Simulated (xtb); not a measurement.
xtb input (GFN2-xTB):

```bash
xtb mol.xyz --gfn 2 --ohess tight --chrg 0 --uhf 1
```
mol.xyz:
```
19

C      2.60808323     0.05363606    -0.45612102
C      1.12733940     0.52744949    -0.76615442
C      0.07038002    -0.24805982     0.07967845
C      0.27529298     0.14621469     1.56339479
C     -1.27267201     0.13571789    -0.43435520
C     -2.41960835    -0.62070700     0.24112382
H      2.92303718     0.45527336     0.56192945
H      3.24279230     0.51639764    -1.13369682
H      2.71041545    -1.03138380    -0.50046778
H      1.08250496     1.58634441    -0.61690927
H      0.93316781     0.25778437    -1.83488058
H      0.22754089    -1.27292509    -0.01847648
H     -0.45756967    -0.38102318     2.21737855
H      0.06596049     1.20798899     1.78228680
H     -1.34601266    -0.05745046    -1.48281143
H     -1.52964761     1.18929295    -0.28086655
H     -2.27231130    -1.72548765     0.15639579
H     -2.58571653    -0.34770043     1.25969727
H     -3.35902505    -0.42882345    -0.27347954
```

End of the output:

```
           -------------------------------------------------
          | TOTAL ENERGY              -19.394566138683 Eh   |
          | TOTAL ENTHALPY            -19.213271314796 Eh   |
          | TOTAL FREE ENERGY         -19.255714597010 Eh   |
          | GRADIENT NORM               0.000108793742 Eh/α |
          | HOMO-LUMO GAP               9.974462996609 eV   |
           -------------------------------------------------

------------------------------------------------------------------------
------------------------------------------------------------------------
 total:
 SCF:
 ANC optimizer:
Note: The following floating-point exceptions are signalling: IEEE_UNDERFLOW_FLAG IEEE_DENORMAL
normal termination of xtb
 analytical hessian:
```
